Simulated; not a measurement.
Basis sets compared for cis-[VBr2(NCMe)4]2+ (C8H12Br2N4V²⁺). Charge 2, multiplicity 2. Geometry r2SCAN-D4/def2-SVP. The program on 2 threads of AMD EPYC 7R13 on a shared host and a share (18 GiB) of an NVIDIA H100 80GB HBM3; times are rough, and most runs start from earlier orbitals.

```xyz
27

Br    3.084   -0.622    0.581
Br    1.315   -1.470   -2.530
C    -2.059   -0.009   -1.367
C    -3.407    0.166   -1.843
C     0.015    0.976    2.261
C    -0.345    1.616    3.500
C     1.870    2.344   -1.707
C     2.327    3.574   -2.296
C     0.255   -3.354    0.766
C    -0.008   -4.671    1.280
N    -0.968   -0.159   -1.001
N     0.324    0.459    1.269
N     1.515    1.343   -1.236
N     0.483   -2.297    0.343
V     1.044   -0.498   -0.467
H    -3.496   -0.249   -2.860
H    -3.661    1.238   -1.868
H    -4.112   -0.355   -1.177
H     0.525    1.623    4.177
H    -1.171    1.069    3.981
H    -0.663    2.653    3.311
H     2.421    3.447   -3.387
H     3.314    3.837   -1.881
H     1.615    4.387   -2.085
H     0.828   -4.989    1.925
H    -0.105   -5.382    0.444
H    -0.940   -4.672    1.868
```

Single mean-field runs in def2-TZVP are fitted with def2-universal-jkfit. Another isomer (doublet) lies 0.21 eV lower at PBE0-D4/def2-TZVP; other spin states weren't run for this one.

```tsv
level	functions	energy (Eh)	HOMO (eV)	LUMO (eV)	wall time
PBE-D4/def2-SVP	323	-6620.2384	-12.44	-12.08	9 s
PBE0-D4/def2-SVP	323	-6620.4200	-14.36	-11.53	7 s
```

Question: Estimate the rows for PBE-D4/def2-TZVP (with forces), PBE0-D4/def2-TZVP.

Answer: 
```csv
level,functions,energy (Eh),HOMO (eV),LUMO (eV),wall time
PBE-D4/def2-TZVP (with forces),585,-6621.5727,-12.37,-12.00,11 s
PBE0-D4/def2-TZVP,585,-6621.7504,-14.30,-11.33,8 s
```
